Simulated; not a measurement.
The mendelevium ion Md3+, 98 electrons, occupied as [Hg] 5f12 6p5 7s1 (not the ground configuration).

Calculated with a radial shooting solver on a logarithmic mesh with Libxc functionals: scalar-relativistic Kohn-Sham, HCTH/407, spin-unpolarised, spherical densities, point nucleus.

Energy parts (Ry):
| part | energy |
|---|---|
| total | -71336.8591 |
| kinetic | 88200.0602 |
| electron-nucleus | -184332.0410 |
| Hartree | 25951.3463 |
| exchange-correlation | -1156.2245 |

Orbitals (lengths in bohr, moments of r in powers of bohr; r(90%) holds 90 % of the orbital's charge):
| orbital | occ. | eigenvalue (Ry) | r(90%) | <r^2> |
|---|---|---|---|---|
| 1s | 2 | -10781.47 | 0.0221 | 0.0001977 |
| 2s | 2 | -2095.268 | 0.0776 | 0.002917 |
| 2p | 6 | -1672.114 | 0.0779 | 0.002774 |
| 3s | 2 | -546.3855 | 0.188 | 0.01876 |
| 3p | 6 | -431.5245 | 0.202 | 0.02105 |
| 3d | 10 | -347.1326 | 0.190 | 0.01768 |
| 4s | 2 | -148.4138 | 0.392 | 0.08486 |
| 4p | 6 | -111.0834 | 0.433 | 0.1022 |
| 4d | 10 | -78.90833 | 0.457 | 0.1103 |
| 4f | 14 | -46.55017 | 0.458 | 0.1037 |
| 5s | 2 | -36.28550 | 0.781 | 0.3437 |
| 5p | 6 | -24.27234 | 0.896 | 0.4469 |
| 5d | 10 | -13.17857 | 1.05 | 0.5992 |
| 6s | 2 | -7.15815 | 1.70 | 1.615 |
| 6p | 5 | -4.28909 | 2.15 | 2.513 |
| 5f | 12 | -3.05170 | 1.59 | 1.223 |
| 7s | 1 | -1.96713 | 4.04 | 8.979 |
| 6d | 0 | -1.93710 | 3.26 | 5.464 |
| 7p | 0 | -1.39707 | 5.05 | 14.39 |
| 6f | 0 | -0.75981 | 6.38 | 22.01 |

The highest occupied level is 7s at -26.764 eV. The density falls to 0.001 e/bohr^3 at r = 3.92 bohr.

Cost: the calculation behind this took 0.29 s of wall time on one thread (processor not recorded).
